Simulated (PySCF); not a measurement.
# What settings do to a single point of [Ac(H2O)3]3+

The sound run of [Ac(H2O)3]3+ (singlet) uses PySCF 2.14.0, RKS PBE0, Ac Stuttgart RSC 1997 with ECP60, O def2-SVP, H def2-SVP; non-relativistic Hamiltonian with scalar-relativistic core potentials where named; density fitting; no spin-orbit coupling, grid (50, 194), threshold 1e-8 Eh and 55 cycles, at the relaxed geometry:

```xyz
10

Ac    0.0000    0.0000    0.0000
O     2.4816    0.0000    0.0000
H     3.0972   -0.7478    0.1762
H     3.0971    0.7478   -0.1762
O    -1.2408    2.1492    0.0000
H    -0.9010    3.0561    0.1762
H    -2.1962    2.3083   -0.1762
O    -1.2408   -2.1492    0.0000
H    -2.1961   -2.3083    0.1762
H    -0.9010   -3.0561   -0.1762
```

There Ac1 has a Mulliken charge of 2.05 e and the dipole about the centre of mass is 0.00 D. Each run below changes one thing and starts from free metal ions and neutral atoms unless it says otherwise; with 55 cycles, smearing, a level shift and second-order steps follow where DIIS fails, and their cycles count. Energy shifts count from the sound run. On f atoms grids over 110 angular points are at least (60, 302).

```csv
change,outcome,cycles,energy shift (eV),largest force component (eV/Å),charge on Ac1 (e),dipole about the centre of mass (D)
threshold 1e-05,converged,7,0.0000,0.00,2.04,0.00
```

Task: One further run converged with energy shift (eV) -0.48, largest force component (eV/Å) 0.18, charge on Ac1 (e) 2.04, dipole about the centre of mass (D) 0.01. Which change was it?
A. start from the bare core Hamiltonian, limit 97 cycles
B. grid (30, 86)
C. spin (2S) set to 1, limit 89 cycles

Result: B.

Task: And the other changes listed?

Result: 
```csv
change,outcome,cycles,energy shift (eV),largest force component (eV/Å),charge on Ac1 (e),dipole about the centre of mass (D)
"start from the bare core Hamiltonian, limit 97 cycles",not converged,97,–,–,–,–
"spin (2S) set to 1, limit 89 cycles",refused,–,–,–,–,–
```

Forces carry noise of the integration grid, about 0.01 to 0.03 eV/Å.

A frequency check found unstable modes (1, the lowest at -23 cm⁻¹), so the relaxed geometry is a saddle point, or these are noise.

Cost: 5 of the runs behind this (PySCF; inputs of 10 atoms; 1 unconverged or failed) lasted 6.6 s to 3.5 min of wall time each (median 21 s), on 4 threads of Arm Neoverse V1. The hosts were shared with other jobs, which can slow a run.
